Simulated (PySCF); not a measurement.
# Telling isomers of C5H7F3 apart by NMR

Non-relativistic, one averaged value for each set of equivalent atoms, one computed conformer, in vacuum. NMR shieldings at PBE0/pcSseg-1/GIAO; coordinates at the GFN2-xTB level; B3LYP/pcJ-1 coupling constants (spin–dipole term left out of most H,H and C,H couplings); PySCF 2.14.0 with density-fitted response routines.

δ = σ(ref) − σ, references computed at the same level: TMS for $^{1}$H (σref 31.72) and $^{13}$C (σref 186.93). Multiplet labels drop J under 1 Hz and among equivalent protons, and merge close values. Unscaled 3J(H,H) run several per cent high. Splittings of carbon signals by F and P are missing where no couplings were computed. Where no couplings were computed, multiplicities follow the n + 1 count of equivalent neighbours, and m marks all less simple cases (inequivalent or close neighbours, rings, F or P nearby). Vicinal couplings that depend on rotamer populations or ring flexing (ring, CH–CH, X–H and H–F types) are those of the one conformer. One-bond C–F couplings are unscaled and too large by tens of Hz. Shifts are as computed. Against solution values, carbons near 30 ppm lie about +3 ppm off and those near 130 ppm about +5 ppm. Of 1211 compounds with measured shifts, 218 miss one by over three times the rms of a fit or turn the order of signals round; such compounds aren't used in these exercises.

(1) Tabulate the signals of `FC(F)C1(F)CCC1`, `C=CCCC(F)(F)F` and their relative energies.

(2) What is the quickest way to tell FC(F)C1(F)CCC1 from C=CCCC(F)(F)F?

Answers

(1) 
```json
{"SMILES": "FC(F)C1(F)CCC1", "carbon types": "1×C 1×CH 3×CH2", "δC": "121.7, 96.4, 30.2, 11.7", "δH": "6.16 (td, 1H), 2.63 (m, 2H), 2.47 (m, 2H), 1.91 (m, 1H), 1.69 (m, 1H)", "E rel. (kcal/mol)": "11.5"}
{"SMILES": "C=CCCC(F)(F)F", "carbon types": "1×C 1×CH 3×CH2", "δC": "145.1, 135.7, 123.7, 39.8, 33.5", "δH": "6.05 (m, 1H), 5.58 (m, 1H), 5.39 (m, 1H), 2.43 (m, 2H), 2.07 (m, 2H)", "E rel. (kcal/mol)": "0.0"}
```

Energies are electronic energies at PBE0/pcSseg-1 on these geometries, without zero-point or thermal terms, each for the one conformer computed, which needn't be the lowest.

(2) Count the carbon signals: 4 against 5. The first has a fully substituted sp3 carbon bonded to F (C) at 96.4 ppm, the second a terminal =CH2 carbon at 123.7 ppm. Their most deshielded carbons lie at 121.7 and 145.1 ppm.

Wall time of the runs with 15 atoms in the input: PBE0/pcSseg-1 NMR shielding (2 runs), 27 to 36 s each; B3LYP/pcJ-1 indirect spin-spin coupling, 84 s. They ran on one thread of Arm Neoverse V1 (where recorded). Each time covers all that its run computed. Some hosts were shared with other jobs, which can slow a run.
